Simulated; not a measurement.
Gas-phase electronic energies from the program, PBE0-D4/def2-TZVP geometries. CBS: MP2 limit from def2 TZ/QZ plus the TZ coupled-cluster correction, frozen cores. DFT in def2-TZVPP. B3LYP here is the variant with VWN-RPA as its local correlation; programs differ in this. def2 core potentials past Kr. For Sn outer-core shells are correlated without core-valence functions, which leaves a few kJ/mol of doubt a bond. One conformer a species, not always the lowest.

Reaction (formal exchange of groups at the Sn–C bond): `O[CH2][SnH3]` + `CCNC` → `CC[NH][SnH3]` + `CCO`

```csv
level,ΔE (kJ/mol),difference from CCSD(T)/CBS
PBE-D4,-53.7,12.2
B3LYP-D4,-59.2,6.7
r2SCANh-D4,-60.5,5.4
revPBE,-52.8,13.1
BLYP,-54.8,11.1
B3LYP,-57.7,8.2
RPA@PBE/def2-TZVPP,-62.3,3.6
MP2/def2-SVP,-67.2,-1.3
SCS-MP2/def2-TZVPP,-67.2,-1.3
MP2/CBS(def2),-69.3,-3.4
CCSD(T)/CBS,-65.9,0
```

Largest T1 diagnostic among the species: 0.012.

At CCSD(T), def2-SVP lies +3.8 kJ/mol from the extrapolated value and def2-TZVPP +2.0 kJ/mol. From PBE to PBE0 (25 % exact exchange), in def2-TZVPP and without D4, ΔE moves by −3.5 kJ/mol.

CCSD(T)/CBS has its own doubt, a few kJ/mol and more with outer-core shells, so smaller differences from it don't rank the levels.

Wall times of runs on species here (9 to 13 atoms): PBE-D4/def2-TZVPP single point (4 runs), 2.1 to 3.2 s each; PBE0-D4/def2-TZVP vibrational analysis (4 runs), 63 s to 3.5 min each. They ran on 2 to 4 threads of Arm Neoverse V2 or Intel Xeon at 2.6 GHz (where recorded). Some hosts were shared, and the program was a development build.
